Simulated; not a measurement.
Trial structure: [Cl2HSi]+ (intended: bonds Cl1–Si2, Si2–Cl3, Si2–H4), all coordinates scaled by 1.25.

```xyz
4

Cl    -2.1306    -1.0205     0.0488
Si     0.0019     0.1129    -0.0010
Cl     2.1388    -1.0162    -0.0153
H     -0.0101     1.9239    -0.0325
```
Charge +1, spin multiplicity 1.

Method: PBE-D3(BJ)/def2-TZVP, restricted.

After 7 energy evaluations the energy has fallen by 74.9 kcal/mol and the intended bonds are there. Against the start: Newly counted as bonds: Si2–H4 (1.81 → 1.48 Å). The end point (C2v): minimum.

Final geometry:
Distances (Å): Cl1–Si2 1.963, Si2–Cl3 1.963, Si2–H4 1.478; angles (°): Cl1–Si2–Cl3 121.0, Cl1–Si2–H4 119.5, Cl3–Si2–H4 119.5.

Bonds are judged by distance (1.2 times the sum of covalent radii, 1.32 for bridging hydrogen, 1.5 where pieces are held stiffly; atoms across a flat four-ring of two O, N, S or halogen bridges, and doubly bridged s-block atoms, are not joined).
